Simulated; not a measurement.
The numbers below are computed, except where a source is named.
Bk V, configuration [Rn] 5f5 6d2 (not the ground configuration).

Level of theory: scalar-relativistic Kohn-Sham, PBE, spin-polarised, spherical densities, finite nucleus; open shells are filled with parallel spins first (spin-orbit coupling, left out, can overturn this in heavy ions); Fermi nuclear charge, rms radius 5.82 fm (estimated from 0.836 A^(1/3) + 0.57 fm) (a radial shooting solver on a logarithmic mesh with Libxc functionals).

Energy parts (eV):
total: -871964.76
kinetic: 1048670.42
electron-nucleus: -2223285.61
Hartree: 316736.19
exchange-correlation: -14085.76

Orbitals (lengths in bohr, moments of r in powers of bohr; r(90%) holds 90 % of the orbital's charge):
orbital,occ.,eigenvalue (eV),r(90%),<r^2>
1s down,1,-132116.7,0.0235,0.0002247
1s up,1,-132116.7,0.0235,0.0002247
2s up,1,-25266.57,0.0828,0.003333
2s down,1,-25266.49,0.0828,0.003333
2p up,3,-20600.10,0.0819,0.003069
2p down,3,-20600.02,0.0819,0.003069
3s up,1,-6532.794,0.201,0.02136
3s down,1,-6532.023,0.201,0.02136
3p up,3,-5253.055,0.212,0.02340
3p down,3,-5252.240,0.212,0.02340
3d up,5,-4229.234,0.200,0.01958
3d down,5,-4228.570,0.200,0.01958
4s up,1,-1759.269,0.420,0.09740
4s down,1,-1758.749,0.420,0.09741
4p up,3,-1341.855,0.460,0.1153
4p down,3,-1341.421,0.460,0.1153
4d up,5,-952.2846,0.487,0.1250
4d down,5,-951.7935,0.487,0.1249
4f up,7,-551.1613,0.495,0.1202
4f down,7,-550.3956,0.494,0.1201
5s up,1,-445.7434,0.846,0.4030
5s down,1,-443.2485,0.844,0.4014
5p up,3,-313.0859,0.960,0.5142
5p down,3,-309.9379,0.958,0.5118
5d up,5,-181.1076,1.13,0.6888
5d down,5,-177.4486,1.13,0.6859
6s up,1,-106.3804,1.79,1.789
6s down,1,-102.7531,1.79,1.802
6p up,3,-71.4633,2.16,2.592
6p down,3,-68.2546,2.18,2.628
5f up,5,-58.6279,1.62,1.306
5f down,0,-54.7529,1.63,1.323
6d up,2,-38.9812,2.96,4.703
6d down,0,-36.4519,3.03,4.883

The highest occupied level is 6d up at -38.981 eV. The configuration is held as typed, so some empty levels lie below it. The density falls to 0.001 e/bohr^3 at r = 3.55 bohr. The spin density at the nucleus is -52.17 e/bohr^3 (1s -0.08, 2s -5.03, 3s -22.70, 4s 23.23, 5s -82.55, 6s 34.96). The electron density at the nucleus is 1.055e+07 e/bohr^3 (large components only).

Time and hardware: the run behind this took 0.44 s of wall time on one thread (processor not recorded).
